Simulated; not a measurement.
Compare A (`C1[O][GaH][S]1`) with its isomer B (`[OH][GaH][CH]=S`).

Calculated with an electronic-structure code (gas phase, PBE0-D4/def2-TZVP geometries, no zero-point term in ΔE). CCSD(T)/CBS adds triple-zeta CCSD(T) − MP2 to the extrapolated MP2 energy (def2 sets, frozen cores). DFT in def2-TZVPP. B3LYP here is the variant with VWN-RPA as its local correlation; programs differ in this. For Ga outer-core shells are correlated without core-valence functions, which leaves a few kJ/mol of doubt a bond. Scalar relativity is left out up to krypton. One conformer a species, not always the lowest.

Question: Which isomer does CCSD(T)/CBS put lower? Give the gap. (Best estimate.)

Answer: The calculation gave: A, by 20.7 kcal/mol.

Question: Give E(B) − E(A) in kcal/mol with MP2/def2-TZVPP, CCSD(T)/def2-SVP, LDA (SPW92), HF/def2-TZVPP, B2PLYP, B3LYP-D4, PBE-D4. (Estimate.)

Answer: the program gave: MP2/def2-TZVPP 21.7, CCSD(T)/def2-SVP 20.5, LDA (SPW92) 30.8, HF/def2-TZVPP 19.9, B2PLYP 20.5, B3LYP-D4 20.9, PBE-D4 25.0. None reverses the order clearly.

Question: Does the order hold for the free energy at 298.15 K (harmonic terms from PBE0-D4)? (Estimate.)

Answer: the program gave: Yes: G(B) − G(A) = +16.4 kcal/mol, for one conformer each. Modes under 60 cm⁻¹, often nearly free rotors, make the harmonic entropy too high.

Largest T1 diagnostic: 0.016.

From BLYP to BHLYP (50 % exact exchange), in def2-TZVPP and without D4, E(B) − E(A) moves by +4.1 kcal/mol. The D4 term adds +0.8 kcal/mol with B3LYP and +0.3 kcal/mol with PBE0; it sums over pairs of atoms, weighted by their polarisabilities, and B3LYP, whose exchange is more repulsive, gets the larger term.

Wall-clock times of runs on species here (7 atoms): PBE-D4/def2-TZVPP single point (2 runs), 3.4 s each; CCSD(T)/def2-SVP single point (2 runs), 5.5 s each; PBE0-D4/def2-TZVP relaxation (2 runs), 37 to 59 s each; PBE0-D4/def2-TZVP vibrational analysis (2 runs), 87 s to 2.4 min each. They ran on 2 threads of Arm Neoverse V1 or Intel Xeon Platinum 8488C. The hosts were shared, so the times are rough. The program was a development build.
